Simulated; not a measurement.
Saddle point of CH5AlClNO, closed shell (CH₅AlClNO ([CH3][O][Al]([NH2])[Cl]) → CH₂AlClO ([Cl][Al]1[CH2][O]1) + NH₃ (still joined by a long Al–N bond); bonds formed: Al1–C4, N2–H5; bonds broken: C4–H5; bonds weakened to dative contacts: Al1–N2), PBE0-D4/def2-TZVP structure:

| atom | x (Å) | y (Å) | z (Å) |
| --- | --- | --- | --- |
| Al1 | -0.5185 | -0.0894 | 0.8684 |
| N2 | 1.0688 | -0.9182 | 0.2659 |
| O3 | -1.6417 | -0.1050 | -0.4093 |
| C4 | -0.6121 | 0.8314 | -0.9070 |
| H5 | 0.7070 | 0.0576 | -0.4665 |
| Cl6 | -0.7040 | 0.3556 | 2.8946 |
| H7 | 1.0539 | -1.8388 | -0.1544 |
| H8 | 1.9581 | -0.7601 | 0.7207 |
| H9 | -0.9574 | 1.8690 | -0.8668 |
| H10 | -0.3543 | 0.5979 | -1.9456 |

Energies are electronic, without zero-point energy. Barriers and step energies count from the start structure reached by relaxing down the imaginary mode; all methods use the PBE0-D4 structures, on which another method's saddle can fall below an end. Computed with an electronic-structure code (basis: def2-TZVPP, with def2-QZVPP for the basis limit); correlated methods freeze the cores. B3LYP uses VWN-RPA correlation. Extrapolation: Hartree–Fock as exp(−7.88 √X), correlation as X^−2.97.

| method | barrier (kJ/mol) | step energy (kJ/mol) |
| --- | --- | --- |
| SPW92 | ? | 149.5 |
| PBE-D4 | ? | 153.4 |
| BLYP-D4 | 256.5 | 169.4 |
| r2SCAN-D4 | 248.0 | 164.5 |
| B97M-V | 264.8 | 167.0 |
| PBE0-D4 | 252.5 | 164.6 |
| B3LYP-D4 | 272.4 | 177.7 |
| r2SCAN0-D4 | 263.7 | 172.3 |
| BHLYP-D4 | 298.9 | 190.6 |
| CAM-B3LYP-D4 | 279.0 | 182.1 |
| wB97X-V | 271.3 | 172.7 |
| wB97M-V | 267.4 | 170.3 |
| B2PLYP | ? | 177.9 |
| PBE-QIDH | 267.8 | 172.1 |
| RPA on PBE | 269.1 | 167.5 |
| HF | 350.3 | 212.0 |
| MP2 | 268.6 | 172.8 |
| CCSD | 287.2 | 178.8 |
| CCSD(T) | 273.3 | 171.4 |

(1) Fill in the withheld barriers. (To be estimated.)

No T1 diagnostic of these runs exceeds 0.013.

Results:

(1) Computed: PBE-D4 230.7; B2PLYP 275.7; SPW92 209.9 kJ/mol. Each is the energy of the saddle less that of the start structure, by the same method.

For comparison, the barrier by CCSD(T) at an estimated basis limit (MP2 extrapolated from triple and quadruple zeta, plus CCSD(T) − MP2 in triple zeta) is 273.0 kJ/mol.

Labels in which every atom is bracketed show which atoms are joined, not bond orders.

For scale, one of the runs: CCSD(T)/def2-TZVPP, 247 basis functions, launched by `dft run in.yaml --threads 4 --pin off --events-out ev --progress --plain --max-ram 9574MiB`. Time: 2.6 min of wall clock on 4 CPU threads of an Arm Neoverse V1; the host was shared. Peak host memory: 5 GiB.
